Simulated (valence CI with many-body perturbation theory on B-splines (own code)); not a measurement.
E1 line list for Db⁹⁰⁺

Method: valence CI with perturbative core correlation (CI+MBPT): five valence electrons over a frozen Dirac-Fock core [Ne], radial functions for each j: 9 s, 9 p, 8 d, 6 f, 3 g, 1 h, with the one-electron correlation potential Σ1 (screened to all orders), the two-electron term Σ2, the three-electron term Σ3, Breit, model QED; selected single and double excitations, second order for the rest (own B-spline code, finite nucleus).

No measured spectrum was set against this ion. As an estimate, large intervals hold to a few tenths of a per cent, small ones and those within an open d or f shell to about a per cent. Among the levels kept, up to 630 cm⁻¹ of a level comes from second order outside the variational space, and about a tenth of that is noise between levels of different J, which matters for small intervals.

Lines 151 to 200 of 225 in falling wavelength, among levels below 3341.8 eV, chosen from the strongest by gf and those to the six lowest levels. Wavelengths and rates use the calculated energies. Electric multipoles are in the length gauge, E1 and E2 with the static RPA response of the core. Weak lines are less certain than strong ones. Lines between different terms over intervals too small for the method are left out, as are lines whose strength nearly cancels. The highest levels of a list are the least certain.

Levels are named by their leading jj configuration (3d3/2^4 stands for four electrons in 3d with j = 3/2), which in mixed levels can hold well under half, so a name can repeat and another be missing. Letters in brackets count levels of one name in rising energy.

| λ vac (Å) | Upper | Lower | A (s⁻¹) | S (a.u.) |
| --- | --- | --- | --- | --- |
| 15.16 | (3s^2 3p1/2 3p3/2 3d5/2) J=3/2 [b] | (3s^2 3p1/2 3p3/2^2) J=5/2 | 2.89e+11 | 1.99e-03 |
| 15.13 | (3s 3p1/2^2 3p3/2 3d5/2) J=7/2 [b] | (3s 3p1/2^2 3p3/2^2) J=5/2 | 9.46e+11 | 1.29e-02 |
| 15.12 | (3s^2 3p1/2 3d3/2 3d5/2) J=3/2 [a] | (3s^2 3p1/2 3p3/2 3d3/2) J=3/2 [a] | 3.45e+11 | 2.36e-03 |
| 14.89 | (3s^2 3p1/2 3d3/2 3d5/2) J=5/2 [a] | (3s 3p1/2^2 3p3/2^2) J=5/2 | 7.20e+10 | 7.03e-04 |
| 14.88 | (3s^2 3p1/2 3p3/2 3d5/2) J=3/2 [b] | (3s^2 3p1/2 3p3/2^2) J=3/2 | 9.36e+08 | 6.08e-06 |
| 14.85 | (3s^2 3p1/2 3d3/2 3d5/2) J=7/2 [a] | (3s 3p1/2^2 3p3/2^2) J=5/2 | 1.20e+11 | 1.55e-03 |
| 14.81 | (3s^2 3p1/2 3p3/2 3d5/2) J=1/2 | (3s^2 3p1/2 3p3/2^2) J=3/2 | 2.69e+11 | 8.64e-04 |
| 14.67 | (3s 3p1/2^2 3p3/2 3d5/2) J=3/2 [b] | (3s 3p1/2^2 3p3/2^2) J=5/2 | 1.08e+11 | 6.73e-04 |
| 12.32 | (3s 3p1/2^2 3d3/2^2) J=3/2 | (3s^2 3p1/2 3p3/2^2) J=1/2 | 2.64e+06 | 9.74e-09 |
| 12.02 | (3s 3p1/2^2 3d3/2^2) J=3/2 | (3s^2 3p1/2 3p3/2^2) J=5/2 | 2.98e+07 | 1.02e-07 |
| 11.84 | (3s 3p1/2^2 3d3/2^2) J=3/2 | (3s^2 3p1/2 3p3/2^2) J=3/2 | 7.07e+05 | 2.32e-09 |
| 11.83 | (3s 3p1/2^2 3d3/2^2) J=5/2 | (3s^2 3p1/2 3p3/2^2) J=5/2 | 2.23e+07 | 1.09e-07 |
| 11.72 | (3s 3p1/2^2 3d3/2^2) J=1/2 | (3s^2 3p1/2 3p3/2^2) J=1/2 | 1.11e+06 | 1.77e-09 |
| 11.65 | (3s 3p1/2^2 3d3/2^2) J=5/2 | (3s^2 3p1/2 3p3/2^2) J=3/2 | 1.26e+08 | 5.92e-07 |
| 11.28 | (3s 3p1/2^2 3d3/2^2) J=1/2 | (3s^2 3p1/2 3p3/2^2) J=3/2 | 7.20e+07 | 1.02e-07 |
| 9.819 | (3s^2 3p1/2 3p3/2^2) J=3/2 | (3s^2 3p1/2^2 3d5/2) J=5/2 | 3.45e+07 | 6.44e-08 |
| 9.698 | (3s^2 3p1/2 3p3/2^2) J=5/2 | (3s^2 3p1/2^2 3d5/2) J=5/2 | 1.26e+09 | 3.41e-06 |
| 7.333 | (3s^2 3p1/2 3p3/2^2) J=3/2 | (3s^2 3p1/2^2 3d3/2) J=3/2 | 3.22e+07 | 2.50e-08 |
| 7.265 | (3s^2 3p1/2 3p3/2^2) J=5/2 | (3s^2 3p1/2^2 3d3/2) J=3/2 | 2.74e+10 | 3.11e-05 |
| 7.159 | (3s^2 3p1/2 3p3/2^2) J=1/2 | (3s^2 3p1/2^2 3d3/2) J=3/2 | 2.71e+09 | 9.81e-07 |
| 6.407 | (3s 3p1/2^2 3p3/2 3d3/2) J=5/2 [a] | (3s^2 3p1/2^2 3d5/2) J=5/2 | 5.37e+08 | 4.18e-07 |
| 6.399 | (3s 3p1/2^2 3p3/2 3d3/2) J=3/2 [a] | (3s^2 3p1/2^2 3d5/2) J=5/2 | 1.10e+09 | 5.68e-07 |
| 6.347 | (3s 3p1/2^2 3p3/2 3d3/2) J=7/2 | (3s^2 3p1/2^2 3d5/2) J=5/2 | 1.54e+11 | 1.55e-04 |
| 6.276 | (3s 3p1/2^2 3p3/2 3d3/2) J=3/2 [b] | (3s^2 3p1/2^2 3d5/2) J=5/2 | 1.68e+10 | 8.20e-06 |
| 6.271 | (3s^2 3p1/2 3d3/2^2) J=5/2 | (3s^2 3p1/2^2 3d5/2) J=5/2 | 1.83e+10 | 1.33e-05 |
| 6.135 | (3s 3p1/2^2 3p3/2 3d3/2) J=5/2 [b] | (3s^2 3p1/2^2 3d5/2) J=5/2 | 1.07e+10 | 7.32e-06 |
| 5.926 | (3s^2 3p1/2 3d3/2^2) J=3/2 | (3s^2 3p1/2^2 3d5/2) J=5/2 | 2.00e+10 | 8.24e-06 |
| 5.246 | (3s 3p1/2^2 3p3/2 3d3/2) J=5/2 [a] | (3s^2 3p1/2^2 3d3/2) J=3/2 | 2.51e+11 | 1.07e-04 |
| 5.241 | (3s 3p1/2^2 3p3/2 3d3/2) J=3/2 [a] | (3s^2 3p1/2^2 3d3/2) J=3/2 | 1.62e+12 | 4.61e-04 |
| 5.237 | (3s 3p1/2^2 3p3/2 3d5/2) J=5/2 | (3s^2 3p1/2^2 3d5/2) J=5/2 | 5.84e+12 | 2.48e-03 |
| 5.235 | (3s 3p1/2^2 3p3/2^2) J=5/2 | (3s^2 3p1/2^2 3p3/2) J=3/2 | 8.06e+12 | 3.42e-03 |
| 5.229 | (3s 3p1/2^2 3p3/2 3d3/2) J=1/2 [a] | (3s^2 3p1/2^2 3d3/2) J=3/2 | 2.62e+11 | 3.70e-05 |
| 5.214 | (3s 3p1/2^2 3p3/2 3d5/2) J=7/2 [a] | (3s^2 3p1/2^2 3d5/2) J=5/2 | 8.91e+11 | 4.99e-04 |
| 5.198 | (3s 3p1/2^2 3p3/2 3d5/2) J=3/2 [a] | (3s^2 3p1/2^2 3d5/2) J=5/2 | 4.11e+12 | 1.14e-03 |
| 5.173 | (3s 3p1/2^2 3p3/2 3d5/2) J=7/2 [b] | (3s^2 3p1/2^2 3d5/2) J=5/2 | 1.95e+13 | 1.07e-02 |
| 5.170 | (3s^2 3p1/2 3p3/2 3d3/2) J=3/2 [a] | (3s^2 3p1/2^2 3p3/2) J=3/2 | 6.67e+12 | 1.82e-03 |
| 5.158 | (3s 3p1/2^2 3p3/2 3d3/2) J=3/2 [b] | (3s^2 3p1/2^2 3d3/2) J=3/2 | 9.43e+12 | 2.56e-03 |
| 5.155 | (3s^2 3p1/2 3d3/2^2) J=5/2 | (3s^2 3p1/2^2 3d3/2) J=3/2 | 4.75e+12 | 1.93e-03 |
| 5.146 | (3s^2 3p1/2 3p3/2 3d3/2) J=5/2 [a] | (3s^2 3p1/2^2 3p3/2) J=3/2 | 1.91e+10 | 7.72e-06 |
| 5.145 | (3s^2 3p1/2 3d3/2 3d5/2) J=5/2 [a] | (3s^2 3p1/2^2 3d5/2) J=5/2 | 4.99e+11 | 2.01e-04 |
| 5.142 | (3s^2 3p1/2 3p3/2 3d3/2) J=1/2 [a] | (3s^2 3p1/2^2 3p3/2) J=3/2 | 7.85e+12 | 1.05e-03 |
| 5.140 | (3s^2 3p1/2 3d3/2 3d5/2) J=7/2 [a] | (3s^2 3p1/2^2 3d5/2) J=5/2 | 2.50e+12 | 1.34e-03 |
| 5.125 | (3s^2 3p1/2 3p3/2 3d3/2) J=1/2 [b] | (3s^2 3p1/2^2 3p3/2) J=3/2 | 2.77e+12 | 3.68e-04 |
| 5.120 | (3s^2 3p1/2 3p3/2 3d3/2) J=3/2 [b] | (3s^2 3p1/2^2 3p3/2) J=3/2 | 9.29e+12 | 2.46e-03 |
| 5.119 | (3s 3p1/2^2 3p3/2 3d5/2) J=3/2 [b] | (3s^2 3p1/2^2 3d5/2) J=5/2 | 1.12e+13 | 2.97e-03 |
| 5.114 | (3s 3p1/2^2 3p3/2 3d3/2) J=1/2 [b] | (3s^2 3p1/2^2 3d3/2) J=3/2 | 2.45e+13 | 3.24e-03 |
| 5.114 | (3s^2 3p1/2 3d3/2 3d5/2) J=5/2 [b] | (3s^2 3p1/2^2 3d5/2) J=5/2 | 5.43e+12 | 2.15e-03 |
| 5.109 | (3s^2 3p1/2 3d3/2 3d5/2) J=3/2 [a] | (3s^2 3p1/2^2 3d5/2) J=5/2 | 1.59e+12 | 4.19e-04 |
| 5.063 | (3s 3p1/2^2 3p3/2 3d3/2) J=5/2 [b] | (3s^2 3p1/2^2 3d3/2) J=3/2 | 9.89e+13 | 3.80e-02 |
| 4.998 | (3s^2 3p1/2 3p3/2 3d3/2) J=5/2 [b] | (3s^2 3p1/2^2 3p3/2) J=3/2 | 8.63e+13 | 3.19e-02 |

Run time: the calculation behind this took 2.6 min (wall time) on one thread of Intel Xeon Platinum 8488C (Sapphire Rapids). The host was shared, so the time is rough.
